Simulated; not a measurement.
The rhenium ion Re+, configuration [Xe] 4f14 5d4.5 6s1 7s0.5 (fractional occupations, a model configuration).

All-electron calculation, scalar-relativistic Kohn-Sham, r2SCAN, spin-polarised, spherical densities, finite nucleus; open shells are filled with parallel spins first (spin-orbit coupling, left out, can overturn this in heavy ions); meta-GGA in the generalised Kohn-Sham scheme; Fermi nuclear charge, rms radius 5.3698 fm. Program: a radial shooting solver on a logarithmic mesh with Libxc functionals.

Energy parts (eV):
| part | energy |
|---|---|
| total | -454183.58 |
| kinetic | 501751.56 |
| electron-nucleus | -1123363.57 |
| Hartree | 176430.12 |
| exchange-correlation | -9001.69 |

Orbitals (lengths in bohr, moments of r in powers of bohr; r(90%) holds 90 % of the orbital's charge):
[
 {"orbital": "1s down", "occ.": "1", "eigenvalue (eV)": "-71741.94", "<r^2>": "0.0004481", "<r^4>": "5.465e-07", "r(90%)": "0.0329"},
 {"orbital": "1s up", "occ.": "1", "eigenvalue (eV)": "-71741.93", "<r^2>": "0.0004481", "<r^4>": "5.465e-07", "r(90%)": "0.0329"},
 {"orbital": "2s up", "occ.": "1", "eigenvalue (eV)": "-12474.54", "<r^2>": "0.006875", "<r^4>": "0.00008173", "r(90%)": "0.118"},
 {"orbital": "2s down", "occ.": "1", "eigenvalue (eV)": "-12474.18", "<r^2>": "0.006875", "<r^4>": "0.00008173", "r(90%)": "0.118"},
 {"orbital": "2p up", "occ.": "3", "eigenvalue (eV)": "-10886.05", "<r^2>": "0.005710", "<r^4>": "0.00006463", "r(90%)": "0.111"},
 {"orbital": "2p down", "occ.": "3", "eigenvalue (eV)": "-10885.77", "<r^2>": "0.005709", "<r^4>": "0.00006463", "r(90%)": "0.111"},
 {"orbital": "3s up", "occ.": "1", "eigenvalue (eV)": "-2906.642", "<r^2>": "0.04448", "<r^4>": "0.002984", "r(90%)": "0.289"},
 {"orbital": "3s down", "occ.": "1", "eigenvalue (eV)": "-2906.614", "<r^2>": "0.04448", "<r^4>": "0.002983", "r(90%)": "0.289"},
 {"orbital": "3p up", "occ.": "3", "eigenvalue (eV)": "-2436.059", "<r^2>": "0.04534", "<r^4>": "0.003228", "r(90%)": "0.296"},
 {"orbital": "3p down", "occ.": "3", "eigenvalue (eV)": "-2436.002", "<r^2>": "0.04534", "<r^4>": "0.003228", "r(90%)": "0.296"},
 {"orbital": "3d up", "occ.": "5", "eigenvalue (eV)": "-1901.449", "<r^2>": "0.03766", "<r^4>": "0.002499", "r(90%)": "0.278"},
 {"orbital": "3d down", "occ.": "5", "eigenvalue (eV)": "-1901.246", "<r^2>": "0.03766", "<r^4>": "0.002499", "r(90%)": "0.278"},
 {"orbital": "4s up", "occ.": "1", "eigenvalue (eV)": "-621.2602", "<r^2>": "0.2190", "<r^4>": "0.06949", "r(90%)": "0.632"},
 {"orbital": "4s down", "occ.": "1", "eigenvalue (eV)": "-620.9684", "<r^2>": "0.2191", "<r^4>": "0.06953", "r(90%)": "0.632"},
 {"orbital": "4p up", "occ.": "3", "eigenvalue (eV)": "-466.2120", "<r^2>": "0.2494", "<r^4>": "0.09258", "r(90%)": "0.680"},
 {"orbital": "4p down", "occ.": "3", "eigenvalue (eV)": "-465.9556", "<r^2>": "0.2494", "<r^4>": "0.09254", "r(90%)": "0.680"},
 {"orbital": "4d up", "occ.": "5", "eigenvalue (eV)": "-270.6510", "<r^2>": "0.2896", "<r^4>": "0.1351", "r(90%)": "0.748"},
 {"orbital": "4d down", "occ.": "5", "eigenvalue (eV)": "-270.3377", "<r^2>": "0.2893", "<r^4>": "0.1345", "r(90%)": "0.748"},
 {"orbital": "5s up", "occ.": "1", "eigenvalue (eV)": "-99.3065", "<r^2>": "1.224", "<r^4>": "2.207", "r(90%)": "1.50"},
 {"orbital": "5s down", "occ.": "1", "eigenvalue (eV)": "-96.8840", "<r^2>": "1.196", "<r^4>": "2.092", "r(90%)": "1.48"},
 {"orbital": "5p up", "occ.": "3", "eigenvalue (eV)": "-60.7989", "<r^2>": "1.671", "<r^4>": "4.289", "r(90%)": "1.77"},
 {"orbital": "5p down", "occ.": "3", "eigenvalue (eV)": "-57.4358", "<r^2>": "1.605", "<r^4>": "3.915", "r(90%)": "1.73"},
 {"orbital": "4f up", "occ.": "7", "eigenvalue (eV)": "-54.0815", "<r^2>": "0.4229", "<r^4>": "0.4145", "r(90%)": "0.959"},
 {"orbital": "4f down", "occ.": "7", "eigenvalue (eV)": "-53.4834", "<r^2>": "0.4127", "<r^4>": "0.3831", "r(90%)": "0.946"},
 {"orbital": "5d up", "occ.": "4.5", "eigenvalue (eV)": "-17.5505", "<r^2>": "3.693", "<r^4>": "24.34", "r(90%)": "2.74"},
 {"orbital": "6s up", "occ.": "1", "eigenvalue (eV)": "-15.9831", "<r^2>": "8.119", "<r^4>": "99.08", "r(90%)": "3.88"},
 {"orbital": "5d down", "occ.": "0", "eigenvalue (eV)": "-12.4000", "<r^2>": "3.676", "<r^4>": "25.98", "r(90%)": "2.76"},
 {"orbital": "6p up", "occ.": "0", "eigenvalue (eV)": "-8.8584", "<r^2>": "14.37", "<r^4>": "331.5", "r(90%)": "5.29"},
 {"orbital": "7s up", "occ.": "0.5", "eigenvalue (eV)": "-4.6849", "<r^2>": "50.08", "<r^4>": "3436", "r(90%)": "9.41"},
 {"orbital": "6d up", "occ.": "0", "eigenvalue (eV)": "-3.3706", "<r^2>": "51.59", "<r^4>": "3889", "r(90%)": "9.79"}
]

The highest occupied level is 7s up at -4.685 eV. The configuration is held as typed, so some empty levels lie below it. The spin density at the nucleus is 115.8 e/bohr^3 (1s 0.8, 2s -2.7, 3s 1.1, 4s 4.6, 5s -27.8, 6s 131.0, 7s 8.8).

Run time: the run behind this took 0.41 s on one thread (processor not recorded).
